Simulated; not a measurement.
Task: Np II, 92 electrons, occupied as [Rn] 5f4 6d2 (not the ground configuration). Calculated with a radial shooting solver on a logarithmic mesh with Libxc functionals: Dirac Kohn-Sham, PBEsol, spin-unpolarised, spherical densities, point nucleus; open shells are shared between the two j in proportion to 2j + 1. Some entries of the table are withheld. Estimate them.

| orbital | occ. | eigenvalue (eV) | <r> (bohr) |
|---|---|---|---|
| 1s1/2 | 2 | -118906.2 | 0.01342 |
| 2s1/2 | 2 | -22302.30 | 0.05556 |
| 2p1/2 | 2 | -21508.05 | 0.04494 |
| 2p3/2 | 4 | -17467.97 | 0.05531 |
| 3s1/2 | 2 | (1) | 0.1448 |
| 3p1/2 | 2 | (2) | 0.1359 |
| 3p3/2 | 4 | (3) | 0.1546 |
| 3d3/2 | 4 | (4) | 0.1332 |
| 3d5/2 | 6 | (5) | 0.1387 |
| 4s1/2 | 2 | -1454.033 | 0.3144 |
| 4p1/2 | 2 | -1291.661 | 0.3126 |
| 4p3/2 | 4 | -1046.835 | 0.3495 |
| 4d3/2 | 4 | -789.5990 | 0.3457 |
| 4d5/2 | 6 | -744.7511 | 0.3567 |
| 4f5/2 | 6 | -406.4231 | 0.3449 |
| 4f7/2 | 8 | -394.6248 | 0.3503 |
| 5s1/2 | 2 | -329.3328 | 0.6532 |
| 5p1/2 | 2 | (6) | 0.6788 |
| 5p3/2 | 4 | (7) | 0.7581 |
| 5d3/2 | 4 | -114.2324 | 0.8464 |
| 5d5/2 | 6 | -105.4783 | 0.8744 |
| 6s1/2 | 2 | -54.6483 | 1.441 |
| 6p1/2 | 2 | -36.2360 | 1.612 |
| 6p3/2 | 4 | -26.6820 | 1.858 |
| 5f5/2 | 1.71429 | -9.6471 | (8) |
| 5f7/2 | 2.28571 | -8.6850 | (9) |
| 6d3/2 | 0.8 | -7.4816 | 2.900 |
| 6d5/2 | 1.2 | -6.8984 | 3.058 |

Result: 
(1) 3s1/2 eigenvalue (eV): -5653.763
(2) 3p1/2 eigenvalue (eV): -5293.884
(3) 3p3/2 eigenvalue (eV): -4360.335
(4) 3d3/2 eigenvalue (eV): -3794.929
(5) 3d5/2 eigenvalue (eV): -3606.740
(6) 5p1/2 eigenvalue (eV): -265.8144
(7) 5p3/2 eigenvalue (eV): -206.9491
(8) 5f5/2 <r> (bohr): 1.392
(9) 5f7/2 <r> (bohr): 1.440

The calculation behind this took 0.21 s on one thread (processor not recorded).
